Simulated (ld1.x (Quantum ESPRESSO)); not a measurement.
## Pseudopotential generation for uranium (U): ultrasoft, PBE, scalar-relativistic.

ld1.x (Quantum ESPRESSO) 7.5 input, shortened:

```
&input
   title='U', zed=92., rel=1, dft='PBE', iswitch=3,
   config='[Rn] 5f3 6d1 7s1 7p0'
 /
 &inputp
   pseudotype=3, tm=.true., lloc=-1, rcloc=2.15,
   nlcc=.false.
 /
8
6S  1  0   2.00   0.00  1.85  2.00  0.0
7S  2  0   1.00   0.00  1.85  2.00  0.0
6P  2  1   6.00   0.00  2.40  2.75  0.0
7P  3  1   0.00   0.00  2.40  2.75  0.0
5D  3  2  10.00   0.00  1.25  1.45  0.0
6D  4  2   1.00   0.00  1.25  1.45  0.0
5F  4  3   3.00   0.00  1.25  1.35  0.0
5F  4  3   0.00   1.35  1.25  1.35  0.0
 &test
   configts(1)='5d10 5f3 6s2 6p6 6d1 7s1 7p0'
 /
```

All-electron outer shells of the reference configuration (PBE, scalar-relativistic, ld1.x):

| shell | level (eV) | outermost node (bohr) | outermost maximum (bohr) |
| --- | --- | --- | --- |
| 5s | -316.34 | 0.37 | 0.63 |
| 5p | -213.27 | 0.41 | 0.71 |
| 5d | -105.03 | 0.43 | 0.80 |
| 6s | -53.94 | 0.78 | 1.35 |
| 6p | -29.31 | 0.89 | 1.61 |
| 5f | -9.38 | 0.44 | 1.05 |
| 7s | -9.29 | 1.74 | 3.33 |
| 6d | -7.87 | 1.07 | 2.35 |
| 7p | -5.34 | 2.19 | 4.44 |

(1) Is the overlap operator S = 1 + Σ q|β⟩⟨β| positive definite (Bessel basis up to 400 Ry)?

An occupied level of the Bessel-basis test differs from the generator's by 1.03 Ry, so cutoffs and ghosts were not judged. The potential misses its own reference levels by up to 1.6 eV, so it is not fit for use.

Answers

(1) Yes: its lowest eigenvalue is 0.04 (p channel).

Test run stopped at test 2 of 7 (negative rho), 1 before it not solved. Not counted: 5d10 5f3 6s2 6p6 6d1 7s2 7p0 (pseudo-atom not self-consistent, printed error +1.7 eV).

Cost: the calculation behind this needed 2.3 s of wall time on one thread (processor not recorded).
